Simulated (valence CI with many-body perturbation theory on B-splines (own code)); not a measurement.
# Sensitivity of CI+MBPT for Th25+

Computed by configuration interaction combined with many-body perturbation theory (CI+MBPT): five valence electrons over a frozen Dirac-Fock core [Kr] 4d10 4f14, radial functions for each j: 6 s, 6 p, 5 d, 3 f, 1 g, with the one-electron correlation potential Σ1, the two-electron term Σ2, the three-electron term Σ3, Breit, model QED; selected CI, second order for the rest, scaled by the run's own slope (own B-spline code, finite nucleus).

No measured spectrum was set against this ion. As an estimate, levels hold to about 250 cm⁻¹ or 0.2 % of their energy and the worst to 1 %, as in measured heavy ions of charge 2 to 7; those with d or f electrons hold less well. The list stops below the first excitations out of the core.

The reference run has the lowest level (5s^2 5p1/2^2 5p3/2) J=3/2 and an ionisation energy of 726.118 eV. Its largest variational space holds 9998 state functions.

Levels are named by their leading jj configuration (3d3/2^4 stands for four electrons in 3d with j = 3/2), which in mixed levels can hold well under half, so a name can repeat and another be missing.

Changed runs:
A. size limit of the variational space 10000 → 1500
B. averaging of valence orbitals over low configurations on → off
C. highest l with Σ1, explicit Σ2 and valence Breit (higher l get mean screening factors) 3 → 1
D. logarithmic knot step 0.27 → 0.8 (bad on purpose)

Excitation energies of the reference run in cm⁻¹, and shifts in cm⁻¹:

```tsv
Level	Reference	A	B	C	D
(5s^2 5p1/2 5p3/2^2) J=3/2	440558	+2.2	+1.6	+184	+4219
(5s^2 5p1/2 5p3/2^2) J=5/2	466052	+1.6	+2.4	+181	+4063
(5s^2 5p1/2 5p3/2^2) J=1/2	498399	+2.3	+1.8	-136	+3864
(5s^2 5p1/2^2 5d3/2) J=3/2	783483	+1.5	+13	-48562	-30548
(5s^2 5p1/2^2 5d5/2) J=5/2	883767	+0.1	+15	-43891	-33021
(5s^2 5p3/2^3) J=3/2	944066	+1.5	+3.1	+69	+7894
(5s 5p1/2^2 5p3/2^2) J=5/2	955666	-0.6	+10	-8501	-38715
(5s 5p1/2^2 5p3/2^2) J=1/2	1011450	+0.4	+4.1	-1567	-41852
(5s 5p1/2^2 5p3/2^2) J=3/2	1019450	-8.4	+4.7	-3075	-41138
Ionisation energy (eV)	726.118	+0.00056	+0.00093	-0.026	-3.186
```

Run times: 5 timed runs behind this took 48 to 79 s of wall time each (median 73 s), on one thread of Arm Neoverse V1. The hosts were shared with other jobs, which can slow a run.
